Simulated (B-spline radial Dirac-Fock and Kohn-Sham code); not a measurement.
# Run log: Md

ΔSCF core binding energies without Breit or QED terms, calculated with a radial finite-basis atomic code. Keys: rel is the Hamiltonian (dirac, or spin-free x2c and nr, where L3 and M5 stand for the whole 2p and 3d shells), method is hf or an exchange,correlation pair (spin-unpolarised, also for the hole states), nuc the nuclear model, radius_factor scales its radius, rmax is the box in bohr, h the logarithmic mesh step, order the B-spline order, points the quadrature points per cell, c_factor scales the speed of light, and damp, ndamp, maxit and tol steer the iteration. The run stops when the commutator error falls below 10·tol·max(1, Z/10), or the numerical noise floor, and the energy has settled to about 1e-8 Ha; the virial ratio is −V/T.

Input (task.json):

```json
{"items": [{"Z": 101, "q": 0, "cfg": [[1, 0, 2], [2, 0, 2], [2, 1, 6], [3, 0, 2], [3, 1, 6], [3, 2, 10], [4, 0, 2], [4, 1, 6], [4, 2, 10], [4, 3, 14], [5, 0, 2], [5, 1, 6], [5, 2, 10], [5, 3, 13], [6, 0, 2], [6, 1, 6], [7, 0, 2]], "A": 258, "rrms": 5.8921, "do": "settings", "holes": ["K", "L3", "M5"],
  "settings": [{"rel": "dirac", "method": "hf", "nuc": "fermi", "radius_factor": 1.0, "rmax": 30.0, "h": 0.3, "order": 8, "points": 10, "c_factor": 1.0, "maxit": 60, "damp": 0.5, "ndamp": 3, "tol": 1e-08}]}]}
```

Command: `python xray2_run.py task.json out`

Ground-state iterations:

```
iter   energy (Ha)        error
   1   -35789.14500739  5.25e+00
   2   -35766.00528977  6.59e-01
   3   -35787.97247078  4.90e-01
   4   -35792.74049046  8.70e-02
   5   -35792.92475397  3.84e-02
   6   -35792.94465768  1.66e-02
   7   -35792.94946704  3.63e-03
   8   -35792.95022986  1.88e-03
   9   -35792.95033305  2.12e-04
  10   -35792.95033742  3.48e-05
  11   -35792.95033752  8.05e-06
  12   -35792.95033753  8.77e-07
```

The ground state converged in 12 iterations, with total energy -35792.95034 Ha, virial ratio 1.77201 and highest orbital energy -5.62 eV. ΔSCF binding energies: K (1s) 146553.6 eV, L3 (2p3/2) 21439.4 eV, M5 (3d5/2) 4631.0 eV.
